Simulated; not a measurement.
Species: Cd46+. Configuration: 1s1 2p1 (not the ground configuration).

All-electron calculation, scalar-relativistic Kohn-Sham, PBE, spin-unpolarised, spherical densities, point nucleus. Program: a radial shooting solver on a logarithmic mesh with Libxc functionals.

Energy parts (eV):
total: -39949.433
kinetic: 42320.870
electron-nucleus: -82668.395
Hartree: 867.377
exchange-correlation: -469.286

Orbitals (lengths in bohr, moments of r in powers of bohr; <r^-3> diverges for s and p1/2):
| orbital | occ. | eigenvalue (eV) | <r^-3> | <1/r> | <r^4> | <r^2> |
|---|---|---|---|---|---|---|
| 1s | 1 | -31653.40 | - | 51.14 | 3.814e-06 | 0.001216 |
| 2p | 1 | -7550.636 | 5085 | 12.15 | 0.0003177 | 0.01296 |

The highest occupied level is 2p at -7550.6 eV. Summed over all electrons, <r^2> = 0.01417 bohr^2, which gives a Langevin (diamagnetic) susceptibility term of -0.0112 x 10^-6 cm^3/mol. The density falls to 0.001 e/bohr^3 at r = 0.39 bohr.

Run time: the calculation behind this took 0.02 s of wall time on one thread (processor not recorded).
